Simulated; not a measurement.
The input (input.yaml):

```yaml
crystal:
  periodic: [false, false, false]
  atoms:
    - { symbol: Sn, position_ang: [0.0, 0.0, 0.0] }
    - { symbol: H, position_ang: [0.0, 0.0, 2.09] }
    - { symbol: H, position_ang: [1.6408, 0.0, -0.5794] }
    - { symbol: H, position_ang: [-0.8195, 1.4198, -0.5794] }
    - { symbol: H, position_ang: [-0.8195, -1.4198, -0.5794] }
    - { symbol: Cl, position_ang: [-2.5717, 0.0, 0.8545] }
    - { symbol: H, position_ang: [-1.0358, 0.0, 2.0916] }
basis:
  gaussian: { orbitals: def2-SVP }
hamiltonian:
  xc: pbe0
  dispersion: d4
relax:
  f_tol: 0.15
  max_steps: 25
  restrain:
    - { distance: [0, 5], at: 2.41, k: 30.0 }
    - { distance: [6, 1], at: 0.66, k: 30.0 }
    - { distance: [0, 1], at: 2.94, k: 30.0 }
    - { distance: [6, 5], at: 2.57, k: 30.0 }
output:
  orbitals: {}
```

Run as:

```bash
$ dft run input.yaml --threads 1 --pin off --max-ram 2048MiB --backend cpu --events-out ev --progress --plain --runs-dir out
```

Hardware: 1 thread of AMD EPYC 9R45 96-Core Processor (Zen 5), with other jobs on the host.

Task: Roughly how long does this run take, and how much memory?

Result: 9.5 s, with a peak of 0.16 GiB, for 9 ionic steps.
